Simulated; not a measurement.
Values are calculated unless marked as measured or tabulated.
All-electron atom: Nd V in [Kr] 4d10 4f2 5s2 5p5.5 5f0.5 (fractional occupations, a model configuration). Level of theory: Dirac Kohn-Sham, BLYP, spin-unpolarised, spherical densities, finite nucleus; open shells fill j = l - 1/2 first; Fermi nuclear charge, rms radius 4.9123 fm (a radial shooting solver on a logarithmic mesh with Libxc functionals).

Normalised radial functions P(r) = r R(r) (large component), r in bohr:

```
   r/bohr * 4f5/2, o 5f5/2, + 5f7/2 (the largest magnitude, 1.06, reaches the edge; | marks zero, & curves that meet)
 0.002797                             &
 0.003791                             &
 0.005138                             &
 0.006908                             &
 0.009362                             &
  0.01269                             &
   0.0172                             &
   0.0233                             &
  0.03133                             &
  0.04246                             &
  0.05755                             &
  0.07799                             &*
   0.1049                             & *
   0.1421                             |&  *
   0.1926                             | &    *
    0.261                             |  +o        *
   0.3538                             |    &             *
   0.4756                             |      &                 *
   0.6446                             |     &                    *
   0.8736                             |   &                   *
    1.184                             &                 *
    1.592                       &     |          *
    2.157                  &          |    *
    2.924              &              | *
    3.963                &            *
     5.37                     &       *
     7.22                          &  *
    9.785                             &
```

4f5/2: eigenvalue -53.075 eV, 0 radial nodes, <r> = 0.890 bohr, 90 % of the charge inside 1.47 bohr. 5f5/2: eigenvalue -18.127 eV, 1 radial node at r = 1.18 bohr, <r> = 3.51 bohr, 90 % of the charge inside 5.16 bohr. 5f7/2 (empty): eigenvalue -18.088 eV, 1 radial node at r = 1.19 bohr, <r> = 3.52 bohr, 90 % of the charge inside 5.17 bohr.

Cost: the run behind this took 5.5 s (wall time) on one thread (processor not recorded).
